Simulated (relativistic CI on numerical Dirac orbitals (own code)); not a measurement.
Calculated at this level of theory: Dirac-Coulomb-Breit CI, KLI orbitals optimised for each configuration, a model potential for QED, unscaled Slater integrals (own radial code, finite nucleus).

The strongest absorption lines from the ground level of an ion, among the configurations computed and to levels below about 2010 eV (vacuum wavelength in nm, gf): 0.74862 (0.64), 1.0618 (4.1), 1.0688 (1), 1.1000 (1.1), 2.3653 (4), 2.5043 (1.1), 2.5480 (1.9), 2.6461 (0.53).

Problem. Which ion is it?
A. Ds LXXVI
B. Ds LXXII
C. Ds LXXIV
D. Rf LXVIII

Solution. C. Ds LXXIV has 37 electrons and the ground level 4s2.4p6.4d 2D_3/2; the strongest line goes to 4s2.4p5.4d2 2D°_3/2. The pattern of lines fixes the number of electrons, and along that sequence the line energies rise steadily with the charge (about as its square where n changes within one kind of shell, about linearly where n is kept but much faster in heavy ions where fine structure, which grows about as Z⁴, sets the gap, and irregularly where shells cross), which fixes Z. Configurations outside the model, such as inner-shell arrays, can give stronger lines. At this charge energies of transitions that change n are usually good to better than 1 %, and those within a shell (Δn = 0) to a few per cent.

LS names give the leading component of a level, which can be under half, so a name can repeat, a term be missing and a line seem to break the LS rules.

Cost: the run behind this took 2.5 s on one thread of Arm Neoverse N1. The host was shared with other jobs.
